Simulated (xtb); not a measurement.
C3H10N (SMILES C[NH+](C)C), charge +1, singlet, at a GFN2-xTB geometry; GFN2-xTB with ALPB(water) (xtb).

Starting point, a job that works:

xtb was given this input:
```
$ xtb mol.xyz --gfn 2 --chrg 1 --uhf 0 --alpb water --json

# file mol.xyz
14

N     -0.00145735    -0.00078979     0.34907080
C     -0.00683148     1.40360564    -0.09889597
C      1.21940542    -0.69518278    -0.09852509
C     -1.21129590    -0.70773025    -0.10870151
H     -0.00247043     1.44135056    -1.18709760
H      0.87339726     1.92496286     0.27271406
H     -0.89547623     1.91583180     0.26530846
H      1.25459564    -0.71020410    -1.18671739
H      1.22922597    -1.72074149     0.26595109
H      2.10574056    -0.18427709     0.27308679
H     -1.23721663    -0.72306702    -1.19714967
H     -2.10593863    -0.20601809     0.25545409
H     -1.21357974    -1.73335144     0.25572399
H     -0.00574458    -0.00311317     1.37596602
```

It converges to -14.11425 Eh.

Edit:
```diff
-N     -0.00145735    -0.00078979     0.34907080
+N    -0,00145735   -0.00078979    0.34907080
```

Problem. What does the program do after this edit?

Solution. A coordinate of atom 1 has a decimal comma. The program runs without an error but misreads the coordinate: -14.114249 Eh against -14.114251 Eh for the correct input, and gradient norm 0.0037 Eh/bohr in place of 0.0034 Eh/bohr. The change is tiny only because this x coordinate is almost zero.

Edit:
```diff
-$ xtb mol.xyz --gfn 2 --chrg 1 --uhf 0 --alpb water --json
+$ xtb mol.xyz --gfn 2 --chrg 1 --uhf 0 --alpb water --solvent --json
```

Problem. Predict the outcome of the edited job.

Solution. An option is misspelt. The program ignores the option; the run is otherwise unchanged.

Edit:
```diff
-$ xtb mol.xyz --gfn 2 --chrg 1 --uhf 0 --alpb water --json
+$ xtb mol.xyz --gfn 2 --chrg 1 --uhf 1 --alpb water --json
```

Problem. What happens when this is run?

Solution. --uhf was given the multiplicity, not the number of unpaired electrons. The program accepts it and gives the same energy as the correct input, -14.11425 Eh, so here the slip does no harm.

Edit:
```diff
-$ xtb mol.xyz --gfn 2 --chrg 1 --uhf 0 --alpb water --json
+$ xtb mol.xyz --gfn 2 --chrg 2 --uhf 0 --alpb water --json
```

Problem. What does the program do after this edit?

Solution. The charge was typed as 2. The run ends without an error, but with the wrong result: -13.62614 Eh against -14.11425 Eh for the correct input (306.3 kcal/mol). Signs: gap 11.15 eV in place of 11.43 eV; gradient norm 0.059 Eh/bohr in place of 0.003 Eh/bohr.
